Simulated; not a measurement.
Program: an electronic-structure code.

The input (input.yaml):

```yaml
crystal:
  periodic: [false, false, false]
  atoms:
    - { symbol: B, position_ang: [-0.098087, -0.040091, 0.096314] }
    - { symbol: Cl, position_ang: [0.120566, -0.807514, 1.750282] }
    - { symbol: O, position_ang: [0.900665, -0.188208, -0.819201] }
    - { symbol: H, position_ang: [1.74573, -0.390994, -0.406857] }
    - { symbol: Cl, position_ang: [-1.77916, -0.168404, -0.600782] }
    - { symbol: O, position_ang: [-0.092858, 1.654413, 0.581659] }
    - { symbol: H, position_ang: [-0.818584, 2.055939, 0.075347] }
    - { symbol: H, position_ang: [-0.372074, 1.648659, 1.511239] }
basis:
  gaussian: { orbitals: def2-SVP }
hamiltonian:
  xc: pbe0
  dispersion: d4
neb:
  order_check: false
  images: 0
  f_tol: 0.05
  max_iterations: 8
  optimiser: fire
  climbing: true
  final_atoms:
    - { symbol: B, position_ang: [-0.08223471, 0.48180552, -0.49751678] }
    - { symbol: Cl, position_ang: [0.11192236, 0.03680606, 3.10600945] }
    - { symbol: O, position_ang: [1.14643892, -0.05374246, -0.54701305] }
    - { symbol: H, position_ang: [1.21122019, -0.82225173, -1.12161032] }
    - { symbol: Cl, position_ang: [-1.42932685, -0.15683438, -1.47425272] }
    - { symbol: O, position_ang: [-0.28708831, 1.54199187, 0.32983522] }
    - { symbol: H, position_ang: [-1.18700747, 1.88283518, 0.29468799] }
    - { symbol: H, position_ang: [0.12227386, 0.85318994, 2.0978612] }
  initial_path:
    images:
      - { positions_ang: [[-0.098087, -0.040091, 0.096314], [0.120566, -0.807514, 1.750282], [0.900665, -0.188208, -0.819201], [1.74573, -0.390994, -0.406857], [-1.77916, -0.168404, -0.600782], [-0.092858, 1.654413, 0.581659], [-0.818584, 2.055939, 0.075347], [-0.372074, 1.648659, 1.511239]] }
      - { positions_ang: [[-0.07129928, -0.02884933, 0.07061423], [0.09134244, -0.61224663, 1.86353309], [0.98342012, -0.13199675, -0.79143187], [1.69650248, -0.52011448, -0.52405476], [-1.7341713, -0.12896851, -0.68576797], [-0.12835696, 1.64121061, 0.57494592], [-0.90849629, 2.01523512, 0.14216387], [-0.32274321, 1.52952998, 1.53799849]] }
      - { positions_ang: [[-0.04451156, -0.01760766, 0.04491445], [0.06211888, -0.41697926, 1.97678419], [1.06617524, -0.07578549, -0.76366275], [1.64727497, -0.64923497, -0.64125252], [-1.6891826, -0.08953302, -0.77075393], [-0.16385592, 1.62800821, 0.56823285], [-0.99840859, 1.97453123, 0.20898073], [-0.27341242, 1.41040096, 1.56475799]] }
      - { positions_ang: [[-0.01772384, -0.00636599, 0.01921468], [0.03289532, -0.22171189, 2.09003528], [1.14893036, -0.01957424, -0.73589362], [1.59804745, -0.77835545, -0.75845029], [-1.6441939, -0.05009754, -0.8557399], [-0.19935488, 1.61480582, 0.56151977], [-1.08832088, 1.93382735, 0.2757976], [-0.22408164, 1.29127194, 1.59151748]] }
      - { positions_ang: [[0.00906387, 0.00487568, -0.0064851], [0.00367176, -0.02644451, 2.20328638], [1.23168548, 0.03663701, -0.70812449], [1.54881994, -0.90747593, -0.87564805], [-1.5992052, -0.01066205, -0.94072587], [-0.23485384, 1.60160342, 0.55480669], [-1.17823317, 1.89312347, 0.34261446], [-0.17475085, 1.17214291, 1.61827698]] }
      - { positions_ang: [[-0.01376077, 0.12410814, -0.12924302], [0.03073441, -0.01063187, 2.42896714], [1.21037384, 0.01404214, -0.66784663], [1.46442, -0.88616988, -0.93713862], [-1.55673561, -0.04720513, -1.07410758], [-0.24791246, 1.58670053, 0.49856383], [-1.18042675, 1.8905514, 0.33063284], [-0.10049467, 1.09240467, 1.73817303]] }
      - { positions_ang: [[-0.03658542, 0.2433406, -0.25200094], [0.05779706, 0.00518077, 2.65464791], [1.1890622, -0.00855273, -0.62756877], [1.38002007, -0.86486383, -0.99862918], [-1.51426602, -0.08374821, -1.20748929], [-0.26097107, 1.57179765, 0.44232096], [-1.18262032, 1.88797932, 0.31865123], [-0.0262385, 1.01266643, 1.85806909]] }
      - { positions_ang: [[-0.05941006, 0.36257306, -0.37475886], [0.08485971, 0.02099342, 2.88032868], [1.16775056, -0.03114759, -0.58729091], [1.29562013, -0.84355778, -1.06011975], [-1.47179643, -0.1202913, -1.34087101], [-0.27402969, 1.55689476, 0.38607809], [-1.1848139, 1.88540725, 0.30666961], [0.04801768, 0.93292819, 1.97796514]] }
      - { positions_ang: [[-0.08223471, 0.48180552, -0.49751678], [0.11192236, 0.03680606, 3.10600945], [1.14643892, -0.05374246, -0.54701305], [1.21122019, -0.82225173, -1.12161032], [-1.42932685, -0.15683438, -1.47425272], [-0.28708831, 1.54199187, 0.32983522], [-1.18700747, 1.88283518, 0.29468799], [0.12227386, 0.85318994, 2.0978612]] }
```

Run as:

```bash
$ dft run input.yaml --threads 2 --pin off --max-ram 3072MiB --backend cpu --events-out ev --progress --plain --runs-dir out
```

Problem. What does the program answer?

Solution. The program refused the input.

```
Error: 2 input errors — fix all and re-run
  1. invalid value for `neb.images`: must be ≥ 1; got 0
  2. invalid value for `neb.initial_path`: its number of entries is 9 where neb.images is 0 — a listed band holds both endpoints and every movable image in path order, neb.images + 2 = 2 entries, and is never re-spaced: set neb.images to 7, or list 2 entries
```

The PBE0-D4/def2-SVP path search behind this (8 atoms in its input) lasted 0.04 s of wall time on 2 threads of Arm Neoverse N1. The host was shared, so the time is rough. The program was a development build.
